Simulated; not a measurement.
Results of a calculation; reference values are marked as such.
Th LXIV, 27 electrons, occupied as [Ar] 3d9. Level of theory: Dirac Kohn-Sham, BLYP, spin-unpolarised, spherical densities, finite nucleus; open shells fill j = l - 1/2 first; Fermi nuclear charge, rms radius 5.7848 fm (a radial shooting solver on a logarithmic mesh with Libxc functionals).

Normalised radial functions P(r) = r R(r) (large component), r in bohr:

| r | 2p1/2 |
|---|---|
| 0.001637 | 0.2753 |
| 0.002031 | 0.3416 |
| 0.002541 | 0.4298 |
| 0.003154 | 0.5392 |
| 0.003914 | 0.6795 |
| 0.004858 | 0.8586 |
| 0.006029 | 1.0859 |
| 0.007483 | 1.3703 |
| 0.009287 | 1.7193 |
| 0.01153 | 2.1346 |
| 0.01431 | 2.6082 |
| 0.01775 | 3.1149 |
| 0.02204 | 3.6069 |
| 0.02735 | 4.0106 |
| 0.03421 | 4.2358 |
| 0.04246 | 4.1717 |
| 0.0527 | 3.7776 |
| 0.06541 | 3.0808 |
| 0.08118 | 2.2069 |
| 0.1007 | 1.3468 |
| 0.125 | 0.6745 |
| 0.1552 | 0.2647 |
| 0.1926 | 0.0769 |
| 0.239 | 0.0154 |
| 0.2967 | 0.0019 |
| 0.3682 | 0.0001 |
| 0.457 | 0.0000 |

2p1/2: eigenvalue -23645 eV, 0 radial nodes, <r> = 0.0473 bohr, 90 % of the charge inside 0.0798 bohr.

Cost: the run behind this took 0.07 s (wall time) on one thread (processor not recorded).
